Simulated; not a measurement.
Job for the program: U-r2SCAN/cc-pVTZ on BH6N (SMILES B.N), a point of a bond scan (R = 2.114 Å).

Input:
```yaml
crystal:
  periodic: [false, false, false]
  atoms:
    - {symbol: B, position_ang: [0.24110658, 0.71646625, 0.54143343]}
    - {symbol: H, position_ang: [1.67509939, -0.07090303, 1.88088145]}
    - {symbol: H, position_ang: [0.69017431, 1.54276761, -0.21704457]}
    - {symbol: H, position_ang: [-0.78508878, 1.06009332, 1.07861883]}
    - {symbol: N, position_ang: [-0.18885986, -0.56121119, -0.42410721]}
    - {symbol: H, position_ang: [-0.58238584, -1.31760815, 0.12826495]}
    - {symbol: H, position_ang: [0.61665346, -0.92530833, -0.92480236]}
    - {symbol: H, position_ang: [-0.88339810, -0.28033829, -1.11028583]}
basis:
  gaussian:
    orbitals: cc-pVTZ
hamiltonian:
  xc: {name: r2SCAN}
magnetization: {spin_polarized: true, initial_magnetization: 0}
```

The head of its log:

```
WARN dft: RAYON_NUM_THREADS=1 ignored (pool sized by the plan → 1); use --threads N
Functional definition: r2SCAN
integrals: 0.04 GiB planned
747 factors; their error is unknown
mean field: 0.53 GiB planned
mean field evaluation 1: about -2255.1542 eV, gradient 3.7e1 eV
mean field evaluation 2: about -2248.0489 eV, gradient 5.1e1 eV
```

Problem. Give the final energy of this run.

Solution. -83.0949 hartree.
